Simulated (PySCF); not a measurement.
The dipole of `COCCC([SiH3])[SiH3]` from its density and from atomic charges.

Coordinates (GFN2-xTB, Å) and charges (e) from the PBE0/pcSseg-1 density (PySCF):

```tsv
atom	x	y	z	Mulliken	IAO	Hirshfeld	ESP-fitted
C1	2.525	1.536	-0.132	-0.0242	-0.2018	-0.0353	-0.3439
O2	1.430	0.733	-0.475	-0.5417	-0.3744	-0.0965	-0.1812
C3	1.476	-0.560	0.080	+0.0718	-0.0471	+0.0068	-0.0017
C4	0.139	-1.227	-0.206	-0.1979	-0.2483	-0.0744	-0.1691
C5	-1.000	-0.552	0.553	-0.8387	-0.6411	-0.1906	-0.2202
Si6	-2.653	-1.388	0.123	+0.5133	+0.5974	+0.3052	+0.2830
Si7	-1.029	1.342	0.296	+0.5731	+0.5978	+0.2737	+0.3377
H8	2.372	2.498	-0.618	+0.1273	+0.1604	+0.0532	+0.1679
H9	3.464	1.092	-0.484	+0.1023	+0.1279	+0.0406	+0.1353
H10	2.590	1.683	0.954	+0.0965	+0.1237	+0.0372	+0.1308
H11	1.646	-0.500	1.167	+0.0953	+0.1119	+0.0336	+0.0689
H12	2.307	-1.129	-0.366	+0.1117	+0.1217	+0.0363	+0.0753
H13	0.209	-2.285	0.060	+0.1294	+0.1364	+0.0413	+0.0806
H14	-0.041	-1.161	-1.281	+0.1361	+0.1404	+0.0394	+0.0897
H15	-0.825	-0.719	1.622	+0.1669	+0.1471	+0.0364	+0.1155
H16	-3.721	-0.885	0.986	-0.0724	-0.1144	-0.0771	-0.0805
H17	-2.525	-2.837	0.335	-0.0904	-0.1229	-0.0829	-0.0942
H18	-2.990	-1.155	-1.283	-0.0735	-0.1204	-0.0771	-0.0711
H19	-2.364	1.775	0.753	-0.1105	-0.1509	-0.1015	-0.1465
H20	-0.919	1.710	-1.110	-0.0693	-0.1147	-0.0816	-0.0822
H21	-0.100	2.048	1.182	-0.1052	-0.1286	-0.0869	-0.0942
```

Task: What dipole does each set of charges give (1 e·Å = 4.803 D), and what does the density give?

Result: The full density gives (2.67, -0.70, 0.53) D, 2.81 D in size; dipole vectors point from the negative to the positive end.

```json
{"scheme": "Mulliken", "μx": "1.86", "μy": "0.04", "μz": "0.37", "size (D)": "1.90", "share of the full size (%)": "67", "angle to the full dipole (°)": "16"}
{"scheme": "IAO", "μx": "1.79", "μy": "-0.43", "μz": "0.57", "size (D)": "1.93", "share of the full size (%)": "69", "angle to the full dipole (°)": "6"}
{"scheme": "Hirshfeld", "μx": "1.93", "μy": "-0.37", "μz": "0.03", "size (D)": "1.96", "share of the full size (%)": "70", "angle to the full dipole (°)": "11"}
{"scheme": "ESP-fitted", "μx": "2.69", "μy": "-0.71", "μz": "0.55", "size (D)": "2.84", "share of the full size (%)": "101", "angle to the full dipole (°)": "0"}
```

Task: Which set comes closest?

Result: Length of the difference vector: ESP-fitted 0.03 D, IAO 0.92 D, Hirshfeld 0.96 D, Mulliken 1.11 D. Closest: ESP-fitted. The schemes that divide the density aren't constrained to reproduce the dipole.

Task: What is left for the Hirshfeld atoms' own dipoles?

Result: The Hirshfeld atoms' densities add up to the full density, so μ = Σ q r + Σ (atomic dipoles). The atomic dipoles sum to (2.67, -0.70, 0.53) − (1.93, -0.37, 0.03) = (0.74, -0.33, 0.50) D, 0.96 D in size.

Task: With the origin at the mean of the coordinates, (0.000, 0.001, 0.103) Å, which are the largest single terms, by size, of the Mulliken dipole along the direction of the full one?

Result: Si6 -5.34, Si7 -3.51, C5 +2.92, O2 -2.77, H9 +1.43 D; all 21 atoms together +1.83 D. The single terms depend on the origin, their sum doesn't.

Task: Give the size of the full dipole in other units.

Result: 2.81 D = 1.107 au = 0.586 e·Å = 9.38 × 10⁻³⁰ C·m.

One conformer (not necessarily the lowest) at the GFN2-xTB geometry, without solvent, vibrations or thermal averaging.

The run behind these numbers computed NMR shieldings as well. On one thread of an Intel Xeon at 2.70 GHz (shared host), this took 83 s (with the writing of density and orbital grids) and 0.93 GiB of memory at its peak.

Shape of the structure used: `[CH3:1][O:2][CH2:3][CH2:4][CH:5]([SiH3:6])[SiH3:7]`: C1–O2–C3–C4 172°, O2–C3–C4–C5 -67°, C3–C4–C5–Si6 178°.
